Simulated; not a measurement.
Q: Name a neutral molecule of C, Cl, Si and H with size of the dipole moment (PBE/def2-TZVPP) between 1.60 and 1.90 D and size of the dipole moment (B3LYP/def2-TZVPP) between 1.80 and 2.10 D (PBE0-D4/def2-TZVP geometry).

A: `CC(C)[SiH2]Cl` (1.86 D, 1.90 D); `C[SiH2]Cl` (1.80 D, 1.83 D); `C=C[SiH2]Cl` (1.86 D, 1.92 D); `C#C[SiH](C)Cl` (1.83 D, 1.87 D); `CC[SiH]([SiH3])Cl` (1.77 D, 1.81 D); `C=CC[Si](Cl)(Cl)CC=C` (1.75 D, 1.83 D). Other molecules can fit too; these were computed, each in one conformer that needn't be the lowest.

B3LYP here is the variant with VWN-RPA as its local correlation; programs differ in this.

Wall-clock times of runs on species here: PBE0-D4/def2-TZVP vibrational analysis (4 runs), 74 s to 3.6 min each. They ran on 2 to 4 threads of AMD EPYC 7B13 (where recorded). Some shared hosts; development build.
